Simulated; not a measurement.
Consider the ligand exchange at a Ga–C bond: `[SiH3]B[CH2][GaH2]` + `[OH][SbH2]` → `[GaH2][O][SbH2]` + `CB[SiH3]`.

Gas-phase electronic energies from the program, PBE0-D4/def2-TZVP geometries. CCSD(T)/CBS is the MP2 limit (def2-TZVPP, def2-QZVPP) plus CCSD(T) − MP2 in def2-TZVPP, frozen cores. DFT in def2-TZVPP. def2 core potentials past Kr. For Ga, Sb outer-core shells are correlated without core-valence functions, which leaves a few kJ/mol of doubt a bond. Scalar relativity is left out up to krypton. Each species was taken in one conformer, which may not be the lowest.

```csv
level,ΔE (kJ/mol)
ωB97X-V,-55.8
r2SCANh,-49.2
RPA@PBE/def2-TZVPP,-49.2
CCSD(T)/def2-SVP,-72.0
```

(1) What does CCSD(T)/CBS give? (Best estimate.)

Largest T1 diagnostic among the species: 0.016.

Answers

(1) The program gave: -46.9 kJ/mol. The listed levels differ from it by -8.9, -2.3, -2.3, -25.1 kJ/mol.

From BLYP to BHLYP (50 % exact exchange), in def2-TZVPP and without D4, ΔE moves by −3.4 kJ/mol. The D4 term adds +4.7 kJ/mol with B3LYP and +2.5 kJ/mol with PBE0; it sums over pairs of atoms, weighted by their polarisabilities, and B3LYP, whose exchange is more repulsive, gets the larger term.

CCSD(T)/CBS has its own doubt, a few kJ/mol and more with outer-core shells, so smaller differences from it don't rank the levels.

B3LYP here is the variant with VWN-RPA as its local correlation; programs differ in this.

Wall-clock times of runs on species here (5 to 12 atoms): PBE0-D4/def2-TZVPP single point (4 runs), 1.1 to 3.8 s each; PBE0-D4/def2-TZVP vibrational analysis (4 runs), 27 s to 2.1 min each. They ran on 2 to 4 threads of various Arm Neoverse and Intel Xeon processors (where recorded). Some hosts were shared, so the times are rough. The program was a development build.
